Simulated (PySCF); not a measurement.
# Spinor energies of Rf⁹¹⁺ (rutherfordium, charge +91)

Start: [Ne] 3s2 3p1; 3p3/2 filled at m_j = +3/2. Calculated with PySCF 2.14 in an uncontracted even-tempered set (17 s from 43 bohr⁻², ratio 2.4; 15 p from 55 bohr⁻², ratio 2.4; 4 d from 180 bohr⁻², ratio 2.6; 4 f from 270 bohr⁻², ratio 2.6): generalised Hartree-Fock with the X2C-1e Hamiltonian and a Gaussian nucleus; one run each with spin-orbit coupling (SO) screened by Boettger's factors, then bare. This is a chosen level, not necessarily the ground level.

| spinor shell | electrons | ε, screened SO (eV) | ε, bare SO (eV) | weight of nominal j (bare SO) | rms radius, bare SO (bohr) |
| --- | --- | --- | --- | --- | --- |
| 1s1/2 | 2 | -167670.6 | -167664.4 | 1.000 | 0.0125 |
| 2s1/2 | 2 | -40554.0 | -40552.5 | 1.000 | 0.0502 |
| 2p1/2 | 2 | -39661.4 | -39824.4 | 1.000 | 0.0412 |
| 2p3/2 | 4 | -32325.8 | -32295.1 | 1.000 | 0.0523 |
| 3s1/2 | 2 | -16292.8 | -16292.6 | 1.000 | 0.123 |
| 3p3/2 | 1 | -13990.9 | -13982.1 | 1.000 | 0.132 |

```
   quantity   screened SO       bare SO
E (hartree)  -26116.26151  -26123.59623
        M_J           3/2           3/2
       ⟨J²⟩         3.750         3.750
       ⟨L²⟩         2.167         2.175
       ⟨S²⟩         0.917         0.925
```

Each row is a mean over spinors that exchange with the open shell spreads, by up to 43.481 eV (3s1/2).

Breit and QED terms are absent; they matter most for the inner s and p1/2 levels.

Densities and radii are taken from the X2C orbitals without a picture-change correction, which distorts them close to the nucleus.
